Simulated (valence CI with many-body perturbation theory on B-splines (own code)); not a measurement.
Results of a calculation; reference values are marked as such.
## Sensitivity of CI+MBPT for Fr⁶⁴⁺

Level of theory: configuration interaction combined with many-body perturbation theory (CI+MBPT): five valence electrons over a frozen Dirac-Fock core [Ar], a basis of 6 s, 6 p, 5 d, 5 f, 1 g functions for each j, with the one-electron correlation potential Σ1, the two-electron term Σ2, the three-electron term Σ3, Breit, model QED; selected CI, second order for the rest, scaled by the run's own slope (own B-spline code, finite nucleus).

The last digits are not significant, and no measured levels were compared; by estimate large intervals hold to a few tenths of a per cent, small ones and those within an open d or f shell to about a per cent. Among the levels kept, up to 340 cm⁻¹ of a level comes from second order outside the variational space, and about a tenth of that is noise between levels of different J, which matters for small intervals. The list stops below the first excitations out of the core. Only levels of the ground parity were solved; by the run's estimate the other parity begins above the list, which can be wrong where configurations are misplaced.

The reference run has the lowest level (3d3/2^4 3d5/2) J=5/2 and an ionisation energy of 7172.21 eV. Its largest variational space holds 9998 state functions.

Levels are named by their leading jj configuration (3d3/2^4 stands for four electrons in 3d with j = 3/2), which in mixed levels can hold well under half, so a name can repeat and another be missing. Letters in brackets count levels of one name in rising energy.

Changed runs:
A. correlating orbitals by l 3 3 3 3 1 → 5 6 4 4 3
B. screening of Σ1 on → off
C. scale of Σ1 1 → 0
D. start configuration 3d5 → 4d5 (bad on purpose)

Excitation energies of the reference run in cm⁻¹, and shifts in cm⁻¹:

```csv
Level,Reference,A,B,C
(3d3/2^3 3d5/2^2) J=5/2 [a],1111190,+66,+317,-3213
(3d3/2^3 3d5/2^2) J=7/2 [a],1218560,-156,+317,-3224
(3d3/2^3 3d5/2^2) J=11/2,1224060,-132,+316,-3210
(3d3/2^3 3d5/2^2) J=3/2 [a],1243370,-25,+318,-3249
(3d3/2^3 3d5/2^2) J=9/2,1287890,+24,+318,-3252
(3d3/2^3 3d5/2^2) J=5/2 [b],1331950,-1.6,+321,-3286
(3d3/2^3 3d5/2^2) J=7/2 [b],1372170,-234,+320,-3288
(3d3/2^3 3d5/2^2) J=1/2,1384830,-76,+327,-3356
(3d3/2^3 3d5/2^2) J=3/2 [b],1566520,-165,+330,-3426
(3d3/2^2 3d5/2^3) J=5/2 [a],2318040,+99,+632,-6425
(3d3/2^2 3d5/2^3) J=11/2,2402340,-74,+633,-6441
(3d3/2^2 3d5/2^3) J=7/2,2406230,-25,+634,-6460
Ionisation energy (eV),7172.21,+0.023,-0.06,-2.26
```

Run D: It gave no result: the start configuration must fill the lowest shells above the core. The program said: "4d is not the lowest shell of its kind above the core".

Timing: 4 of the runs behind this took 17 to 20 s of wall time each, on one thread of Intel Xeon 6975P-C (Granite Rapids). The hosts were shared with other jobs, which can slow a run.
